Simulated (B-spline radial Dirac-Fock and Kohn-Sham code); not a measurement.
**Magnetic form factor of the 3d shell of Sg⁷⁹⁺**

System: the Sg⁷⁹⁺ ion, [Ar] 3d9 (predicted ground configuration).

These are calculated numbers from a radial B-spline solver; the model is configuration-average Dirac-Fock orbitals. ⟨j_K⟩ is the integral of the 3d radial density with the spherical Bessel function j_K(4πsr), s = sin θ/λ.

```csv
s (Å⁻¹),⟨j0⟩,⟨j2⟩,⟨j4⟩
0,1.0000,0.0000,0.0000
0.05,0.9997,0.0001,0.0000
0.1,0.9989,0.0004,0.0000
0.15,0.9976,0.0010,0.0000
0.2,0.9958,0.0017,0.0000
0.25,0.9934,0.0026,0.0000
0.3,0.9905,0.0038,0.0000
0.35,0.9871,0.0051,0.0000
0.4,0.9832,0.0067,0.0000
0.45,0.9788,0.0085,0.0000
0.5,0.9739,0.0104,0.0000
0.6,0.9626,0.0148,0.0001
0.7,0.9494,0.0200,0.0002
0.8,0.9345,0.0258,0.0003
0.9,0.9178,0.0323,0.0004
1,0.8995,0.0393,0.0007
1.1,0.8797,0.0468,0.0010
1.2,0.8586,0.0547,0.0013
1.4,0.8126,0.0716,0.0024
1.6,0.7626,0.0895,0.0039
```

Radial moments of the shell: ⟨r²⟩ = 0.01438, ⟨r⁴⟩ = 0.0003489, ⟨r⁶⟩ = 1.281e-05 in powers of bohr.
